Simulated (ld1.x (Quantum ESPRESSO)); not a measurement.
Building the PAW potential for Mn (Z = 25) (PBE, scalar-relativistic).

ld1.x (Quantum ESPRESSO) 7.5 input, shortened:

```
&input
   title='Mn', zed=25., rel=1, dft='PBE', iswitch=3,
   config='[Ar] 3d5 4s1.75 4p0'
 /
 &inputp
   pseudotype=3, lpaw=.true., tm=.true., lloc=-1, rcloc=1.50,
   nlcc=.true., new_core_ps=.true.,
   which_augfun='BESSEL', rmatch_augfun=0.95
 /
6
4S  1  0   1.75   0.00  1.70  1.85  0.0
4S  1  0   0.00   0.70  1.70  1.85  0.0
3P  2  1   6.00   0.00  1.35  1.45  0.0
4P  3  1   0.00   0.00  1.35  1.45  0.0
3D  3  2   5.00   0.00  1.10  1.50  0.0
3D  3  2   0.00   1.70  1.10  1.50  0.0
 &test
   configts(1)='3p6 3d5 4s1.75 4p0'
 /
```

All-electron outer shells of the reference configuration (PBE, scalar-relativistic, ld1.x):

```tsv
shell	level (eV)	outermost node (bohr)	outermost maximum (bohr)
2p	-632.08	–	0.19
3s	-87.79	0.34	0.74
3p	-56.51	0.31	0.75
3d	-8.67	–	0.76
4s	-6.71	1.05	2.47
4p	-2.71	1.16	3.26
```

Does this generation succeed?

No. ld1.x (Quantum ESPRESSO) 7.5 stopped with "run_pseudo: Errors in PS-KS equation": the pseudo-atom solver did not find the valence states with the expected number of nodes, which is the usual sign of a ghost state. Before that it printed "Warning: n=1, l=0 expected 0 nodes, found 1".

Time and hardware: the run behind this lasted 0.54 s of wall time on one thread (processor not recorded).
